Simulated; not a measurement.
Species: Ds. Configuration: [Rn] 5f14 6d9 7s1 (a chosen configuration; the ground configuration is not known). Calculated with a radial shooting solver on a logarithmic mesh with Libxc functionals: scalar-relativistic Kohn-Sham, exchange-only r2SCAN, spin-polarised, spherical densities, finite nucleus; open shells are filled with parallel spins first (spin-orbit coupling, left out, can overturn this in heavy ions); meta-GGA in the generalised Kohn-Sham scheme; Fermi nuclear charge, rms radius 6.05 fm (estimated from 0.836 A^(1/3) + 0.57 fm).

Local quantities along the radius. ELF = 1/(1 + alpha^2) is the electron localisation function; alpha = (tau - tau_W)/tau_unif compares the Pauli kinetic energy density with that of the uniform gas (summed over spins). tau is taken from the large components.

r (bohr),ELF,alpha
0.0004582,1.000,0.01073
0.000626,1.000,0.01292
0.0008552,1.000,0.01607
0.001178,1.000,0.02091
0.001609,0.999,0.02842
0.002198,0.998,0.04115
0.003003,0.996,0.06467
0.004135,0.987,0.1145
0.005649,0.952,0.2256
0.007718,0.805,0.4924
0.01054,0.485,1.030
0.01452,0.335,1.410
0.01984,0.511,0.9789
0.0271,0.733,0.6042
0.03702,0.699,0.6569
0.05099,0.393,1.242
0.06965,0.455,1.095
0.09516,0.696,0.6615
0.13,0.460,1.084
0.179,0.441,1.125
0.2446,0.706,0.6450
0.3341,0.379,1.281
0.4565,0.487,1.027
0.6236,0.626,0.7729
0.8588,0.441,1.125
1.173,0.520,0.9612
1.603,0.516,0.9683
2.19,0.414,1.189
3.016,0.291,1.559
4.12,0.104,2.939
5.628,0.011,9.503
7.689,0.000,54.64

On this mesh the ELF has minima near r = 0.015, 0.059, 0.15, 0.39, 0.86 bohr, which separate the shells, and maxima near 0.032 (0.75), 0.095 (0.70), 0.24 (0.71), 0.54 (0.65), 1.4 (0.55).

Run time: the run behind this took 0.4 s of wall time on one thread of Intel Xeon Platinum 8488C. The host was shared, so the time is rough.
